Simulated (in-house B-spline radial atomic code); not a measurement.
A radial electron density 4πr²n(r) was computed for an atom or ion in its tabulated ground configuration with a B-spline radial code for spherical atoms; method: Dirac-Kohn-Sham LC-wPBE, spherical fractional occupations. Columns: r (bohr), 4πr²n(r) (electrons per bohr), bar.

```
0.000245    4.849 #
0.000293    6.302 #
0.000352    8.189 ##
0.000422    10.55 ##
0.000506    13.51 ###
0.000607    17.22 ####
0.000728    21.83 #####
0.000873    27.48 ######
 0.00105     34.5 ########
 0.00126    42.84 ##########
 0.00151    52.65 ############
  0.0018    63.69 ###############
 0.00216    76.67 #################
  0.0026    91.23 #####################
 0.00311    106.1 ########################
 0.00373    121.3 ############################
 0.00448    135.5 ###############################
 0.00537    147.2 ##################################
 0.00644      155 ###################################
 0.00772    157.9 ####################################
 0.00926    155.7 ###################################
  0.0111    149.3 ##################################
  0.0133    141.8 ################################
   0.016    137.2 ###############################
  0.0191      140 ################################
   0.023    152.5 ###################################
  0.0275    170.7 #######################################
   0.033    187.6 ###########################################
  0.0396    192.9 ############################################
  0.0475      183 ##########################################
  0.0569    165.9 ######################################
  0.0683    157.5 ####################################
  0.0819      167 ######################################
  0.0982    181.6 #########################################
   0.118    174.7 ########################################
   0.141    137.7 ###############################
   0.169    94.81 ######################
   0.203    79.47 ##################
   0.243    88.32 ####################
   0.292    86.82 ####################
    0.35    59.87 ##############
    0.42    26.82 ######
   0.503    7.562 ##
   0.604    1.214 
   0.724   0.1056 
   0.868 0.004377 
    1.04 7.661e-05
```

Question: Which atom or ion is it?
A. Cf51+
B. Cm52+
C. Cf52+
D. Cf53+

Answer: C. The area under the curve, ∫4πr²n dr = ∫r·4πr²n d(ln r) on this logarithmic grid, is 46 electrons, which only this option has. The configuration is [Kr] 4d10.

The calculation behind this took 1.8 s on one thread (processor not recorded).
